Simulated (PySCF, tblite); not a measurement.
Isomers of C5H4F4, one GFN2-xTB conformer each. Single-point energies are computed at PBE0/pcSseg-1 (PySCF, gas phase, no added dispersion term), electronic only.

```
             SMILES  GFN2-xTB relative energy (kcal/mol)
 FCC1=C(C(F)(F)F)C1                                 27.0
C=C(/C=C/F)C(F)(F)F                                  0.0
```

Conformers: `[F:1][CH2:2][C:3]1=[C:4]([C:5]([F:6])([F:7])[F:8])[CH2:9]1` with F1–C2–C3–C4 0°; `[CH2:1]=[C:2](/[CH:3]=[CH:4]/[F:5])[C:6]([F:7])([F:8])[F:9]` with C1–C2–C3–C4 180°.

Question: What does PBE0/pcSseg-1 give for the same structures?

Answer: 
```tsv
SMILES	PBE0/pcSseg-1 E (Eh)	PBE0/pcSseg-1 (kcal/mol)	GFN2-xTB (kcal/mol)	point group
C=C(/C=C/F)C(F)(F)F	-591.61768	0.0	0.0	Cs
FCC1=C(C(F)(F)F)C1	-591.56727	31.6	27.0	Cs
```

Both levels put the same isomer lowest. As drawn, the higher has a three-membered ring, which the lower lacks.

Question: Which frontier levels, dipoles and rotational constants go with these structures?

Answer: 
```csv
SMILES,"HOMO (eV, PBE0/pcSseg-1)",LUMO (eV),dipole (D),"A, B, C (MHz)"
C=C(/C=C/F)C(F)(F)F,-7.34,-1.47,1.81,"2714, 1095, 902.8"
FCC1=C(C(F)(F)F)C1,-7.99,-0.94,3.76,"2613, 1024, 853.1"
```

Question: What happens when harmonic zero-point energies from GFN2-xTB frequencies are added?

Answer: 
```tsv
SMILES	ZPE (kcal/mol)	electronic (kcal/mol)	with ZPE (kcal/mol)
C=C(/C=C/F)C(F)(F)F	49.8	0.0	0.0
FCC1=C(C(F)(F)F)C1	49.8	31.6	31.6
```

The zero-point energies span 0.0 kcal/mol. The order is unchanged.

Wall time of the runs with 13 atoms in the input, where recorded: PBE0/pcSseg-1 NMR shielding in PySCF (2 runs), 33 to 45 s each. They ran on one thread of Arm Neoverse N1 (where recorded). Some hosts were shared, so the times are rough.
